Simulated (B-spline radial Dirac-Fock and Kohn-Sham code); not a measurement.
Calculated with an atomic code on a B-spline grid, using relaxed Dirac-Fock hole states (ΔSCF) with Breit and QED corrections and a finite nucleus. Free neutral atoms.

**Question.** Order these X-ray lines by photon energy, lowest first.
A. W Mα2
B. Zr Lα2
C. Ra Mα2
D. Ac Mζ2
E. U Mα2
F. W Mζ1

**Answer.** F (1378.7 eV), A (1775.8 eV), B (2041.7 eV), D (2250.4 eV), C (2820.7 eV), E (3162.9 eV).
